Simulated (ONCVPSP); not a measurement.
# Transferability test, ONCV potential for fermium

* Element: fermium (Fm)
* Generator: ONCVPSP 4.0.1
* Type: optimised norm-conserving Vanderbilt (ONCV)
* Functional: PBEsol
* Relativity: fully relativistic
* Frozen core: [Xe] 4f14 5d10
* Valence charge: 22
* Reference configuration: 5f11.5 6s2 6p6 6d0.5 7s2
* Partial waves: 6s+7s: rc 2.35 bohr, ncon 3, nbas 6, qcut 5.2 1/bohr, 2 projectors; 6p: rc 1.80 bohr, ncon 4, nbas 7, qcut 5 1/bohr, 2 projectors, debl 0.4 Ha; 6d: rc 3.75 bohr, ncon 4, nbas 8, qcut 4.4 1/bohr, 2 projectors, debl 1.6 Ha; 5f: rc 1.05 bohr, ncon 3, nbas 8, qcut 11.6 1/bohr, 2 projectors, debl 2.1 Ha
* Local potential: polynomial inside 0.80 bohr (lpopt 5, dvloc0 4 Ha)
* Core correction: Teter function, fcfact 3.75, rcfact 1.25

Open shells are filled in proportion to 2j + 1.

In the p channel the program set the typed energies aside and used -0.859, 0.250 Ha (j = l + 1/2; the other j can differ).

Energies are relative to the spin-unpolarised reference configuration 5f11.5 6s2 6p6 6d0.5 7s2; without spin polarisation the order of configurations can differ from experiment. Not all tests gave a result: 1 of 4 tests not solved or not reliable.

```tsv
valence configuration	charge	ΔE all-electron (eV)	error AE − PS (meV)
5f12 6s2 6p6 6d0 7s2	0	-2.587	-4.9
5f12 6s2 6p6 6d0 7s1	+1	4.196	+0.9
5f12 6s2 6p6 6d1 7s1	0	0.942	+13
```

Note: ghosts flagged at negative energy: s at -510.4 eV, p3/2 at -287.5 eV, d5/2 at -339.5 eV, p1/2 at -193.7 eV, d3/2 at -149.9 eV; GHOST(+) flagged for s at 69.5 eV. A true bound ghost makes a file unfit for plane-wave use.

The ONCVPSP run behind this took 10 s (wall time) on one thread (processor not recorded). Launch command: `oncvpspr.x < Fm.dat > Fm.out`.
